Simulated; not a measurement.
Values are calculated unless marked as measured or tabulated.
Rf XIV, 91 electrons, occupied as [Rn] 5f2 6d1 7s2 (not the ground configuration).

Code: a radial shooting solver on a logarithmic mesh with Libxc functionals. Model: scalar-relativistic Kohn-Sham, LDA (Slater exchange, Perdew-Wang correlation), spin-polarised, spherical densities, finite nucleus; open shells are filled with parallel spins first (spin-orbit coupling, left out, can overturn this in heavy ions); Fermi nuclear charge, rms radius 5.95 fm (estimated from 0.836 A^(1/3) + 0.57 fm).

Energy parts (eV):
total: -1044300.63
kinetic: 1306276.86
electron-nucleus: -2688253.48
Hartree: 352920.59
exchange-correlation: -15244.60

Orbitals (lengths in bohr, moments of r in powers of bohr):
orbital	occ.	eigenvalue (eV)	<r>	<r^4>
1s up	1	-157841.0	0.01125	9.885e-08
1s down	1	-157841.0	0.01125	9.885e-08
2s up	1	-31272.73	0.04715	0.00001265
2s down	1	-31272.61	0.04715	0.00001265
2p up	3	-24721.89	0.04578	0.00001339
2p down	3	-24721.77	0.04578	0.00001339
3s up	1	-8433.974	0.1222	0.0004457
3s down	1	-8433.390	0.1222	0.0004456
3p up	3	-6663.687	0.1295	0.0005951
3p down	3	-6663.067	0.1295	0.0005950
3d up	5	-5411.136	0.1187	0.0004696
3d down	5	-5410.595	0.1187	0.0004696
4s up	1	-2525.552	0.2614	0.008467
4s down	1	-2525.089	0.2614	0.008466
4p up	3	-1949.242	0.2873	0.01269
4p down	3	-1948.798	0.2873	0.01268
4d up	5	-1471.868	0.2964	0.01541
4d down	5	-1471.371	0.2963	0.01540
4f up	7	-1003.214	0.2837	0.01473
4f down	7	-1002.569	0.2837	0.01471
5s up	1	-828.0265	0.5186	0.1243
5s down	1	-826.2706	0.5182	0.1241
5p up	3	-634.9704	0.5851	0.2045
5p down	3	-632.9452	0.5848	0.2042
5d up	5	-460.5942	0.6520	0.3287
5d down	5	-458.4496	0.6517	0.3285
5f up	2	-292.9831	0.7497	0.6279
5f down	0	-290.8125	0.7499	0.6297
6s up	1	-325.3256	0.9867	1.572
6s down	1	-323.4127	0.9875	1.578
6p up	3	-260.2017	1.132	2.730
6p down	3	-258.4652	1.133	2.749
6d up	1	-198.2660	1.316	5.075
6d down	0	-196.7745	1.320	5.142
7s up	1	-166.5943	1.729	14.31
7s down	1	-165.6743	1.735	14.52

The highest occupied level is 7s down at -165.67 eV. The configuration is held as typed, so some empty levels lie below it. The density falls to 0.001 e/bohr^3 at r = 2.92 bohr. Summed over all electrons, <r^2> = 31.59 bohr^2, which gives a Langevin (diamagnetic) susceptibility term of -25 x 10^-6 cm^3/mol. The spin density at the nucleus is -15.50 e/bohr^3 (1s -0.68, 2s -8.52, 3s -20.28, 4s 14.67, 5s -57.48, 6s 21.93, 7s 34.85). The electron density at the nucleus is 1.943e+07 e/bohr^3 (large components only).

Run time: the run behind this took 0.33 s on one thread (processor not recorded).
